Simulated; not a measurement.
Fm I, configuration [Rn] 5f12 7p2 (not the ground configuration). Method: Dirac Kohn-Sham, PBE, spin-unpolarised, spherical densities, finite nucleus; open shells are shared between the two j in proportion to 2j + 1; Fermi nuclear charge, rms radius 5.89 fm (estimated from 0.836 A^(1/3) + 0.57 fm); computed with a radial shooting solver on a logarithmic mesh with Libxc functionals.

Normalised radial functions P(r) = r R(r) (large component), r in bohr:

r            6p3/2    5f7/2    7p3/2
0.0005003   0.0005   0.0000   0.0001
0.0008282   0.0011   0.0000   0.0003
0.00136     0.0028   0.0000   0.0007
0.002251    0.0068   0.0000   0.0016
0.003697    0.0159   0.0000   0.0038
0.00612     0.0359   0.0000   0.0086
0.01013     0.0739   0.0002   0.0177
0.01664     0.1291   0.0012   0.0309
0.02754     0.1674   0.0069   0.0401
0.04558     0.0873   0.0338   0.0209
0.07485    -0.1448   0.1282  -0.0347
0.1239     -0.1784   0.3489  -0.0426
0.2035      0.2422   0.5308   0.0582
0.3368      0.0758   0.1642   0.0170
0.5575     -0.4632  -0.7003  -0.1092
0.9156      0.3312  -0.9979   0.0884
1.516       0.9023  -0.6187   0.1668
2.509       0.4424  -0.2312  -0.1448
4.12        0.0690  -0.0555  -0.4438
6.819       0.0023  -0.0068  -0.3733
11.2        0.0000  -0.0002  -0.1043
18.54       0.0000  0.0000  -0.0069

6p3/2: eigenvalue -25.191 eV, 4 radial nodes at r = 0.0561, 0.157, 0.355, 0.789 bohr, <r> = 1.68 bohr, 90 % of the charge inside 2.45 bohr. 5f7/2: eigenvalue -7.457 eV, 1 radial node at r = 0.373 bohr, <r> = 1.14 bohr, 90 % of the charge inside 1.86 bohr. 7p3/2: eigenvalue -2.062 eV, 5 radial nodes at r = 0.0561, 0.157, 0.353, 0.776, 2.07 bohr, <r> = 5.71 bohr, 90 % of the charge inside 8.40 bohr.

Timing: the run behind this took 0.22 s on one thread (processor not recorded).
